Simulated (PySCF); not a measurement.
**Computed structure and properties of [Yb(MeCN)]2+**

System: [Yb(MeCN)]2+ (singlet in the valence; each metal's 4f electrons, 14 of them, lie in its core potential, out of spins and levels); start: template (C3v). Method: PySCF 2.14.0, RKS PBE0, Yb lcecp-0-SVP with ECP60, N def2-SVP, C def2-SVP, H def2-SVP; non-relativistic Hamiltonian with scalar-relativistic core potentials where named; density fitting; no spin-orbit coupling.

Input of the relaxation:

```python
mol = gto.M(atom='''
Yb     0.00001     0.00000    -0.75253
N     -0.00003    -0.00000     1.86497
C     -0.00005    -0.00000     3.02497
C     -0.00007    -0.00000     4.48497
H     -1.02775     0.00001     4.84826
H      0.51376    -0.89000     4.84828
H      0.51377     0.88999     4.84828''',
    basis={'Yb': 'lcecp-0-SVP', 'N': 'def2-SVP', 'C': 'def2-SVP', 'H': 'def2-SVP'},
    ecp={'Yb': 'lcecp-0-SVP'},
    charge=2, spin=0)
mf = dft.RKS(mol, xc='PBE0')
mf.grids.atom_grid = (50, 194)  # f atoms: unpruned, at least (60, 302)
mf = mf.density_fit()  # fitting sets: Yb AutoAux, N def2-universal-JKFIT, C def2-universal-JKFIT, H def2-universal-JKFIT
mf.conv_tol = 1e-08; mf.max_cycle = 55
mf.kernel(dm0)  # dm0: converged density of the start geometry
# quasi-Newton relaxation in Cartesian coordinates to a largest gradient under 0.00045 Eh/bohr, steps kept in the point group
```

Run from Python with OMP_NUM_THREADS=2; the lines above give its settings. Where DIIS fails, smearing, a level shift and second-order steps follow.
It took 17 s on 2 threads of Arm Neoverse V1, on a shared host, from the converged density of the start.

Course of the relaxation:

```json
{"step": "0", "energy above end (eV)": "0.1935", "largest force component within the symmetry (eV/Å)": "1.210"}
{"step": "1", "energy above end (eV)": "0.1006", "largest force component within the symmetry (eV/Å)": "0.987"}
{"step": "2", "energy above end (eV)": "0.0113", "largest force component within the symmetry (eV/Å)": "0.851"}
{"step": "3", "energy above end (eV)": "0.0015", "largest force component within the symmetry (eV/Å)": "0.521"}
{"step": "4", "energy above end (eV)": "0.0001", "largest force component within the symmetry (eV/Å)": "0.108"}
{"step": "5", "energy above end (eV)": "0.0000", "largest force component within the symmetry (eV/Å)": "0.036"}
{"step": "6", "energy above end (eV)": "0.0000", "largest force component within the symmetry (eV/Å)": "0.001"}
```

Relaxed geometry (C3v):

```xyz
7

Yb    0.0000    0.0000   -0.5281
N     0.0000    0.0000    1.8391
C    -0.0001    0.0000    3.0022
C    -0.0001    0.0000    4.4363
H    -1.0394    0.0000    4.8059
H     0.5196   -0.9001    4.8059
H     0.5196    0.9001    4.8059
```

| contact | Å |
| --- | --- |
| Yb1–N2 (MeCN) | 2.367 |

On the finer grid (75, 302):

The HOMO is not given (4f levels lie in the core) and the LUMO is not given (4f levels lie in the core). The dipole about the centre of mass is 2.90 D and the set of Mulliken populations of Yb1 outside the core potential is s 2.08, p 6.05, d 0.16, f 0.00. The D3(BJ) dispersion energy (not in the energies) is -0.137 eV.

```json
{"atom": "Yb1", "Mulliken (e)": "1.70", "Löwdin (e)": "1.59", "spin (e)": "0.00"}
{"atom": "N2", "Mulliken (e)": "-0.27", "Löwdin (e)": "-0.15", "spin (e)": "0.00"}
{"atom": "C3", "Mulliken (e)": "0.06", "Löwdin (e)": "0.25", "spin (e)": "0.00"}
{"atom": "C4", "Mulliken (e)": "-0.02", "Löwdin (e)": "-0.05", "spin (e)": "0.00"}
{"atom": "H5", "Mulliken (e)": "0.18", "Löwdin (e)": "0.12", "spin (e)": "0.00"}
{"atom": "H6", "Mulliken (e)": "0.18", "Löwdin (e)": "0.12", "spin (e)": "0.00"}
{"atom": "H7", "Mulliken (e)": "0.18", "Löwdin (e)": "0.12", "spin (e)": "0.00"}
```

The 4f levels lie in the core potential and are missing.

A rough frequency check found all modes real, so this is a minimum.

Taking off one MeCN (charge 0, singlet; the rest: singlet) in vacuum, both parts rigid, costs 3.34 eV; the small basis without counterpoise inflates it. Parting with an electron moved from the ligand to the metal can be far cheaper, even downhill.

Rigid scan of MeCN along the line from its metal:

(distance to N2 (Å), energy (eV)): (2.07, 0.555), (2.17, 0.212), (2.27, 0.046), (2.37, 0.000), (2.47, 0.035), (2.57, 0.122), (2.77, 0.380)

One start shape was tried, so this needn't be the lowest isomer.

An lcecp potential fixes the number of 4f electrons, so in runs with it no electron can move into or out of that shell.
